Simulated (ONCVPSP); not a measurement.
# Fr: excitation energies, all-electron against ONCV

francium, optimised norm-conserving Vanderbilt (ONCV), made with ONCVPSP 4.0.1 (PBE, scalar-relativistic). Core [Xe] 4f14 5d10, reference 6s2 6p6 6d1. Waves: 6s: rc 2.05 bohr, ncon 4, nbas 7, qcut 3.5 1/bohr, 2 projectors, debl 3.5 Ha; 6p: rc 3.60 bohr, ncon 5, nbas 9, qcut 3.4 1/bohr, 2 projectors, debl 3.1 Ha; 6d: rc 4.00 bohr, ncon 4, nbas 7, qcut 2.4 1/bohr, 1 projector. Local part: polynomial inside 1.80 bohr (lpopt 5, dvloc0 0 Ha). Core correction: none.

Energies are relative to the spin-unpolarised reference configuration 6s2 6p6 6d1; without spin polarisation the order of configurations can differ from experiment. Not all tests gave a result: 1 of 4 tests not solved or not reliable.

```
valence configuration  charge  ΔE all-electron (eV)  error AE − PS (meV)
      6s2 6p6 6d0 7s1       0                -1.926                 +4.4
          6s2 6p6 6d0      +1                 2.109                 +1.6
    6s2 6p6 6d0 7s0.5    +0.5                -0.392                 +3.2
```

Levels in the configuration 6s2 6p6 6d0:

| level | all-electron (eV) | pseudo (eV) |
| --- | --- | --- |
| 6s | -33.740 | -33.724 |
| 6p | -17.415 | -17.403 |

Note: no bound ghost flagged; GHOST(+) flagged for s at 70.5 eV, p at 93.7 eV.

Timing: the ONCVPSP run behind this took 6.2 s (wall time) on one thread (processor not recorded).
